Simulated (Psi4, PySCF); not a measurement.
C4H12AlNO, singlet, geometry from GFN2-xTB (such geometries of metal compounds can be far from the true shape), atoms displaced at random by about 0.03 Å a coordinate. Base run: PBE/STO-3G, gradient run with PySCF.

PySCF was given this input:
```python
from pyscf import gto, scf, dft

mol = gto.Mole()
mol.atom = '''
    Al   -0.93806479    0.05319597   -0.18684944
    H    -1.89996854   -1.16893509    0.08587270
    N     0.62824323    0.23978450    0.38248044
    C     1.57984819   -0.56280626    1.25948610
    C     0.75465239   -1.78296505    1.77149411
    C     2.77513591   -1.03829023    0.43843549
    H     1.17944777    1.12885102    0.08644077
    H     1.86142815   -0.00913791    2.08587590
    H     1.32633360   -2.38772523    2.40941090
    H    -0.15929419   -1.39911118    2.30423687
    H     0.43075646   -2.30349593    0.92486530
    H     3.43427075   -1.62281920    1.08207060
    H     2.46403318   -1.58763196   -0.37410151
    H     3.31619437   -0.17756242    0.07942515
    O    -1.64865240    1.09625420   -1.23717820
    C    -2.28807644    2.03733760   -2.09140516
    H    -1.81803745    2.05260678   -3.02325470
    H    -3.30458572    1.83803167   -2.19615586
    H    -2.13668541    3.08257041   -1.67176352
'''
mol.basis = 'sto-3g'
mol.verbose = 4
mol.build()

mf = dft.RKS(mol)
mf.xc = 'pbe'
mf.kernel()
g = mf.nuc_grad_method()
grad = g.kernel()
```

Programs used: Psi4, PySCF; a row that names a program was run with it.

The coordinate followed is z of atom 17.

Variants of this job, named by their change:

```
change                                                  dE/dx (Eh/bohr)  net force (Eh/bohr)
------------------------------------------------------  ---------------  -------------------
base                                                           0.064525             0.000123
grids.level = 1; grid_response = on                            0.064521             0.000000
grid_response = on                                             0.064531             0.000000
finite difference step (bohr) = 0.2; conv_tol = 1e-11          0.071072                    -
finite difference step (bohr) = 1e-3; conv_tol = 1e-11         0.064531                    -
code = psi4                                                    0.064528             0.000278
conv_tol = 1e-4                                                0.064519             0.000123
grids.level = 1; grid_response = off                           0.064517             0.000169
finite difference step (bohr) = 0.05; conv_tol = 1e-11         0.064938                    -
grids.level = 0; grid_response = on                            0.064717             0.000000
density fitting = on                                           0.064528             0.000123
grids.level = 5; grid_response = off                           0.064525             0.000023
```

The net force is zero for an exact gradient.
